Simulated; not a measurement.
# Energy profile

The step: CH₆Si ([CH3][SiH3]) + NH₃ + HF → SiH₃F ([F][SiH3]) + CH₄ + NH₃; bonds formed: Si1–F9, C2–H8; bonds broken: Si1–C2, H8–F9 (atoms numbered as in the saddle structure below).

Si1  (-0.360, -0.136, -0.172)
C2  (-0.073, -0.464, 1.912)
H3  (0.510, -1.308, -0.489)
H4  (-1.718, -0.728, -0.443)
H5  (-0.737, 1.285, 0.093)
H6  (0.975, 0.911, -1.957)
N7  (0.056, 0.490, -2.069)
H8  (0.900, 0.171, 1.162)
F9  (1.587, 0.680, 0.363)
H10  (-0.174, 0.335, 2.651)
H11  (0.567, -1.266, 2.287)
H12  (-1.074, -0.903, 1.817)
H13  (0.125, -0.266, -2.741)
H14  (-0.584, 1.198, -2.414)
(Å)

Electronic energies by CCSD(T) at an estimated basis limit (MP2 extrapolated from triple and quadruple zeta, plus CCSD(T) − MP2 in triple zeta), on PBE0-D4/def2-TZVP structures; CH10FNSi, closed shell; no counterpoise correction. Computed with an electronic-structure code (basis: def2-TZVPP and def2-QZVPP); correlated methods freeze the cores. Extrapolation: Hartree–Fock as exp(−7.88 √X), correlation as X^−2.97.

(1) Give the profile in eV, counted from the separated reactants. (An estimate is asked for; the value comes from the calculation.)

No T1 diagnostic of these runs exceeds 0.011. The start structure is not quite a true minimum (one mode of 37i cm⁻¹).

Answers

(1) By the calculation:
```json
{"point": "separated: CH6Si (linked as [CH3][SiH3]; Si1, C2, H3, H4, H5, H10, H11, H12; singlet) + NH3 (H6, N7, H13, H14; singlet) + HF (H8, F9; singlet)", "eV": "0.000"}
{"point": "start structure", "eV": "-0.665"}
{"point": "saddle", "eV": "1.400"}
{"point": "end structure", "eV": "-1.554"}
{"point": "separated: SiH3F (linked as [F][SiH3]; Si1, H3, H4, H5, F9; singlet) + CH4 (C2, H8, H10, H11, H12; singlet) + NH3 (H6, N7, H13, H14; singlet)", "eV": "-1.378"}
```

For scale, one of the runs: CCSD(T)/def2-TZVPP, 275 basis functions, launched by `dft run in.yaml --threads 8 --pin off --events-out ev --progress --plain --max-ram 19148MiB`. The run took 5.4 min on 8 CPU threads of an AMD EPYC (shared host), with 7.7 GiB of host memory at its peak.
